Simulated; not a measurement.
Results of a calculation; reference values are marked as such.
Sg+, 105 electrons, occupied as [Rn] 5f14 6d3 7s2 (the NIST ground configuration). Code: a radial shooting solver on a logarithmic mesh with Libxc functionals. Model: scalar-relativistic Kohn-Sham, PBE, spin-polarised, spherical densities, point nucleus; open shells are filled with parallel spins first (spin-orbit coupling, left out, can overturn this in heavy ions); hard spherical wall at 8 bohr.

Normalised radial functions P(r) = r R(r), r in bohr:

```
   r/bohr * 6p up, o 5f up, + 7s up (the largest magnitude, 1.18, reaches the edge; | marks zero, & curves that meet)
0.0005506                             &+
0.0007522                             &+
 0.001028                             &+
 0.001393                             &+
 0.001903                             &+
 0.002578                             &+
 0.003523                             o&
 0.004812                             o&
 0.006522                             o+*
  0.00891                             o+*
  0.01217                             &  *
   0.0165                            +o   *
  0.02254                           + o    *
  0.03079                           + o   *
  0.04173                            +|o*
  0.05701                           * |+o
  0.07726                       *     |  + o
   0.1056                        *    | +      o
   0.1442                            +|*           o
   0.1954                         +   |       *      o
    0.267                            +|     *  o
   0.3647                       *o    |    +
   0.4943         o       *           |  +
   0.6753  o                     +   *|
   0.9226     o               +       |                *
     1.25              o             +|                      *
    1.708                      o      |          +     *
    2.315                          o  |       *       +
    3.163                            o| *          +
    4.321                             &      +
    5.856                             & +
        8                             &
```

6p up: eigenvalue -49.792 eV, 4 radial nodes at r = 0.0490, 0.139, 0.313, 0.683 bohr, <r> = 1.37 bohr, 90 % of the charge inside 1.97 bohr. 5f up: eigenvalue -38.826 eV, 1 radial node at r = 0.332 bohr, <r> = 0.864 bohr, 90 % of the charge inside 1.34 bohr. 7s up: eigenvalue -14.837 eV, 6 radial nodes at r = 0.0115, 0.0494, 0.128, 0.277, 0.571, 1.28 bohr, <r> = 2.74 bohr, 90 % of the charge inside 3.95 bohr.

Timing: the run behind this took 0.41 s of wall time on one thread (processor not recorded).
